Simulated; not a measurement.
Results of a calculation; reference values are marked as such.
Species: Br4+. Configuration: [Ar] 3d10 4s1.5 4p1 5p0.5 (fractional occupations, a model configuration). Code: a radial shooting solver on a logarithmic mesh with Libxc functionals. Model: scalar-relativistic Kohn-Sham, BP86, spin-polarised, spherical densities, point nucleus; open shells are filled with parallel spins first.

Normalised radial functions P(r) = r R(r), r in bohr:

```
   r/bohr * 3p down, o 4p up (the largest magnitude, 1.45, reaches the edge; | marks zero, & curves that meet)
 0.003362                             &
 0.003883                             &
 0.004485                             &
 0.005179                             &
 0.005934                             &
 0.006853                             &
 0.007914                             o*
  0.00914                             o*
  0.01047                             o*
  0.01209                             o*
  0.01397                             |&
  0.01613                             |o*
  0.01848                             |o*
  0.02134                             |o *
  0.02465                             |o  *
  0.02846                             | o  *
  0.03261                             | o   *
  0.03766                             | o    *
  0.04349                             |  o    *
  0.05023                             |  o      *
  0.05755                             |   o      *
  0.06646                             |   o       *
  0.07676                             |    o        *
  0.08864                             |    o        *
   0.1016                             |    o         *
   0.1173                             |    o        *
   0.1355                             |   o       *
   0.1564                             |  o     *
   0.1792                             | o  *
    0.207                             &
    0.239                       *  o  |
   0.2761                *       o    |
   0.3163           *          o      |
   0.3653      *              o       |
   0.4218   *                 o       |
   0.4872  *                   o      |
   0.5582   *                    o    |
   0.6446      *                    o |
   0.7444          *                  | o
   0.8597               *             |     o
    0.985                   *         |         o
    1.138                       *     |             o
    1.314                         *   |               o
    1.517                           * |                o
    1.738                            *|               o
    2.007                             *            o
    2.318                             *         o
    2.677                             *      o
    3.068                             *   o
    3.543                             * o
    4.091                             *o
    4.725                             &
    5.413                             &
    6.252                             &
     7.22                             &
    8.338                             &
    9.553                             &
    11.03                             &
```

3p down: eigenvalue -231.91 eV, 1 radial node at r = 0.207 bohr, <r> = 0.562 bohr, 90 % of the charge inside 0.858 bohr. 4p up: eigenvalue -56.282 eV, 2 radial nodes at r = 0.200, 0.694 bohr, <r> = 1.66 bohr, 90 % of the charge inside 2.42 bohr.

Cost: the calculation behind this took 0.24 s on one thread (processor not recorded).
